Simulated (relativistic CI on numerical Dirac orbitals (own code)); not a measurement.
Computed by Dirac-Coulomb-Breit CI, KLI orbitals optimised for each configuration, model QED (radiative potential, 1s self-energy scaled to tabulated hydrogen-like ionisation energies), unscaled Slater integrals (own radial code, finite nucleus).

Configurations in the expansion (outside the closed core [Kr]): 4d¹⁰4f¹⁴5s, 4d¹⁰4f¹⁴5p, 4d¹⁰4f¹³5s², 4d¹⁰4f¹⁴5d, 4d¹⁰4f¹²5s5p², 4d¹⁰4f¹³5s5p, 4d¹⁰4f¹²5s²5p, 4d¹⁰4f¹³5p², 4d¹⁰4f¹⁴5f, 4d¹⁰4f¹²5s5d², 4d¹⁰4f¹⁴5g, 4d¹⁰4f¹²5s²5d, 4d¹⁰4f¹³5p5d, 4d¹⁰4f¹³5s5d, 4d¹⁰4f¹²5s5p5d, 4d¹⁰4f¹⁴6s, 4d¹⁰4f¹²5s²5f, 4d¹⁰4f¹²5s5f², 4d¹⁰4f¹³5d², 4d¹⁰4f¹³5p5f, 4d¹⁰4f¹⁴6p, 4d¹⁰4f¹³5s5f, 4d⁹4f¹⁴5s², 4d¹⁰4f¹³5s6s, 4d¹⁰4f¹²5s5p5f, 4d⁹4f¹³5s²5p, 4d¹⁰4f¹²5s²5g, 4d¹⁰4f¹⁴6d, 4d¹⁰4f¹³5s6p, 4d⁹4f¹³5s5p², 4d¹⁰4f¹⁴6f, 4d⁹4f¹⁴5s5p, 4d¹⁰4f¹²5s5p5g, 4d¹⁰4f¹³5s5g, 4d¹⁰4f¹⁴7s, 4d¹⁰4f¹³5s6d. Levels of other configurations are missing.

At this charge transitions that keep the count of f electrons are usually good to a few per cent. Levels that differ in their count of f electrons can be misplaced by several ten thousand cm⁻¹, since the correlation energy of f electrons is missing or only estimated; rates across such gaps can be off by orders of magnitude.

Outline of the computed level scheme of At XXV. Lowest level of each configuration: 4d¹⁰4f¹⁴5s ²S1/2 at 0.000 eV; 4d¹⁰4f¹⁴5p ²P°1/2 at 54.816 eV; 4d¹⁰4f¹³5s² ²F°7/2 at 68.675 eV; 4d¹⁰4f¹³5s5p ⁴D7/2 at 116.994 eV; 4d¹⁰4f¹³5p² ²F°7/2 at 178.525 eV; 4d¹⁰4f¹⁴5d ²D3/2 at 181.691 eV; 4d¹⁰4f¹²5s²5p ⁴G°11/2 at 192.863 eV.

Some strong electric-dipole decays among the lowest 45 levels: 4d¹⁰4f¹⁴5d ²D3/2 → 4d¹⁰4f¹⁴5p ²P°1/2 (3.9e+11 s⁻¹); 4d¹⁰4f¹³5s5p ²F5/2 → 4d¹⁰4f¹³5s² ²F°5/2 (2.6e+11 s⁻¹); 4d¹⁰4f¹³5s5p ²F7/2 → 4d¹⁰4f¹³5s² ²F°7/2 (2.6e+11 s⁻¹); 4d¹⁰4f¹³5s5p ²G7/2 → 4d¹⁰4f¹³5s² ²F°5/2 (2.4e+11 s⁻¹); 4d¹⁰4f¹³5s5p ²G9/2 → 4d¹⁰4f¹³5s² ²F°7/2 (2.4e+11 s⁻¹); 4d¹⁰4f¹³5s5p ²D3/2 → 4d¹⁰4f¹³5s² ²F°5/2 (2.2e+11 s⁻¹); 4d¹⁰4f¹⁴5d ²D5/2 → 4d¹⁰4f¹⁴5p ²P°3/2 (2.2e+11 s⁻¹); 4d¹⁰4f¹³5s5p ²D5/2 → 4d¹⁰4f¹³5s² ²F°7/2 (2.1e+11 s⁻¹).

LS names give the leading component of a level, which can be under half, so a name can repeat, a term be missing and a line seem to break the LS rules.

Run time: the calculation behind this took 17 s of wall time on one thread (processor not recorded).
